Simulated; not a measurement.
Two structures of C4H12Cl3GaSi, singlet, reached by relaxing down either side of one saddle point (PBE0-D4/def2-TZVP). Energies are electronic, without zero-point energy. Program: an electronic-structure code. Basis: def2-TZVPP and def2-QZVPP. Cores are frozen in the correlated methods. Filled d shells of the heavier atoms are correlated. The def2 sets are not built for correlating such inner shells, so the correlated values are less sure here. Extrapolation: Hartree–Fock as exp(−7.88 √X), correlation as X^−2.97. First:

```xyz
21
angstrom
Ga -0.3776 -1.6207 2.1909
C -2.0735 -0.7327 2.5653
Cl -0.2224 -2.9739 0.4945
Cl 1.0436 -2.0812 3.7450
Si 0.6670 0.5924 -0.8731
Cl 0.9557 0.3959 1.2368
C 1.1589 2.3525 -1.2084
C -1.1313 0.2811 -1.2015
C 1.8009 -0.6398 -1.6631
H -1.9108 0.1228 3.2212
H -2.7467 -1.4334 3.0626
H -2.5397 -0.3981 1.6384
H 1.0642 2.5641 -2.2778
H 2.1957 2.5355 -0.9184
H 0.5206 3.0531 -0.6662
H -1.7626 0.9664 -0.6319
H -1.3357 0.4386 -2.2650
H -1.4037 -0.7462 -0.9529
H 1.7145 -0.5768 -2.7521
H 1.5420 -1.6536 -1.3529
H 2.8406 -0.4458 -1.3914
```

Second:

```
atom    x (Å)    y (Å)    z (Å)
 Ga1   0.1473  -1.8168   2.9802
  C2   0.0415  -0.5179   0.8472
 Cl3  -1.6602  -2.9333   2.7502
 Cl4   0.1424  -0.1703   4.3424
 Si5  -0.0386   0.4752  -0.7797
 Cl6   1.9994  -2.8252   2.6344
  C7  -0.0737   2.2886  -0.3356
  C8  -1.5962  -0.0309  -1.6767
  C9   1.4827   0.0534  -1.7769
 H10  -0.8583  -0.2551   1.4116
 H11   0.9592  -0.2035   1.3534
 H12   0.0624  -1.5739   0.5617
 H13  -0.1200   2.9059  -1.2370
 H14   0.8209   2.5788   0.2211
 H15  -0.9446   2.5307   0.2789
 H16  -2.4862   0.1825  -1.0792
 H17  -1.6912   0.5115  -2.6213
 H18  -1.5939  -1.0997  -1.9053
 H19   1.4869   0.5996  -2.7241
 H20   1.5233  -1.0142  -2.0079
 H21   2.3967   0.3149  -1.2376
```

Which bonds change from the first to the second?

CH₃Cl₂Ga ([CH3][Ga]([Cl])[Cl]) + C₃H₉ClSi (C[Si](C)(C)Cl) → GaCl₃ ([Cl][Ga]([Cl])[Cl]) + C₄H₁₂Si (C[Si](C)(C)C); bonds formed: C2–Si5; dative contacts that become bonds: Ga1–Cl6; bonds broken: Ga1–C2, Si5–Cl6.

Give the saddle point's structure and its height above each. (To be estimated.)

Computed: 172.4 kJ/mol above the first and 136.4 kJ/mol above the second (CCSD(T) at an estimated basis limit (MP2 extrapolated from triple and quadruple zeta, plus CCSD(T) − MP2 in triple zeta)).
```tsv
atom	x (Å)	y (Å)	z (Å)
Ga1	0.2169	-1.4897	1.8886
C2	-1.1637	-0.0119	1.6308
Cl3	-0.0030	-3.1068	0.4271
Cl4	0.1380	-2.2037	3.9228
Si5	0.2369	0.3188	-0.6073
Cl6	2.1214	-0.3695	1.4969
C7	0.5701	2.1182	-0.3241
C8	-1.4173	-0.0806	-1.3421
C9	1.5460	-0.5837	-1.5508
H10	-1.0647	0.9771	1.1808
H11	-1.1921	0.2119	2.7048
H12	-2.1125	-0.4487	1.3229
H13	0.9413	2.5201	-1.2739
H14	1.3418	2.2670	0.4299
H15	-0.3244	2.6758	-0.0441
H16	-2.2364	0.5095	-0.9343
H17	-1.3336	0.1279	-2.4155
H18	-1.6396	-1.1433	-1.2278
H19	1.3116	-0.4405	-2.6136
H20	1.5236	-1.6521	-1.3385
H21	2.5395	-0.1959	-1.3328
```

T1 diagnostic: at most 0.011.

Ligand swaps between two centres remove the fluorinated layer in thermal atomic layer etching, and scramble precursors in the gas phase.

Labels in which every atom is bracketed show which atoms are joined, not bond orders.

For scale, one of the runs: CCSD(T)/def2-TZVPP, 508 basis functions, launched by `dft run in.yaml --threads 11 --pin off --events-out ev --progress --plain --max-ram 120832MiB --backend cuda --devices 0, --max-vram 75GiB`. The run took 42 s on 11 CPU threads of an AMD EPYC 7R13 and one NVIDIA H100 (shared host), with 1.3 GiB of host memory at its peak.
